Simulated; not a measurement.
`C=NB(F)Br` + H–F → `C=NB(F)F` + HBr at 500 K and 1 bar (ligand exchange at a B–Br bond).

Calculated with an electronic-structure code (gas phase, PBE0-D4/def2-TZVP geometries, no zero-point term in ΔE). CBS: MP2 limit from def2 TZ/QZ plus the TZ coupled-cluster correction, frozen cores. This one scheme is used for every species. For Br outer-core shells are correlated without core-valence functions, which leaves a few kJ/mol of doubt a bond. Scalar relativity is left out up to krypton. Each species was taken in one conformer, which may not be the lowest.

| species | CCSD(T)/CBS energy (Eh) | H − E (kJ/mol) | S (J/(mol·K)) |
| --- | --- | --- | --- |
| `C=NB(F)Br` | -2791.95772 | 137.3 | 377.9 |
| H–F | -100.39570 | 39.4 | 188.7 |
| `C=NB(F)F` | -318.45710 | 140.6 | 349.2 |
| HBr | -2573.91920 | 30.5 | 213.7 |

H − E and S are ideal-gas, rigid-rotor, harmonic terms from PBE0-D4/def2-TZVP, for one conformer and one mirror image of each species. 1 Eh = 2625.50 kJ/mol, R = 8.31446 J/(mol·K).

**Question.** By hand: ΔE, ΔH, ΔS and ΔG.

**Answer.** ΔE = (-318.45710) + (-2573.91920) − (-2791.95772) − (-100.39570) = -0.02288 Eh = -60.1 kJ/mol. Δ(H − E) = 140.6 + 30.5 − 137.3 − 39.4 = -5.6, so ΔH = -65.7 kJ/mol. ΔS = 349.2 + 213.7 − 377.9 − 188.7 = -3.7 J/(mol·K). ΔG = -65.7 − 500 × (-3.7)/1000 = -63.9 kJ/mol.

**Question.** By hand: the equilibrium constant, and the temperature at which ΔG would vanish if ΔH and ΔS stayed fixed.

**Answer.** log₁₀ K = −ΔG/(RT ln 10) = 6.7. ΔG = 0 at ΔH/ΔS = 17757 K, far beyond where these terms or the molecules hold.

The number of gas molecules stays the same, so ΔS is small and ΔH decides. A doubt of 5 kJ/mol in ΔE shifts log₁₀ K by 0.5 here. Other conformers and mirror images would add mixing entropy, several J/(mol·K) or more a flexible species. These are equilibria of isolated gas molecules and say nothing of rates. Largest T1 diagnostic: 0.013 (customary marks: 0.02 for closed shells, 0.045 for open ones).

Wall-clock times of runs on species here (2 to 7 atoms): PBE0-D4/def2-TZVP relaxation (4 runs), 0.76 to 61 s each; PBE0-D4/def2-TZVP vibrational analysis (4 runs), 1.2 to 92 s each. They ran on 2 to 4 threads of various AMD EPYC and Arm Neoverse processors (where recorded). Some hosts were shared with other jobs. The program was a development build.
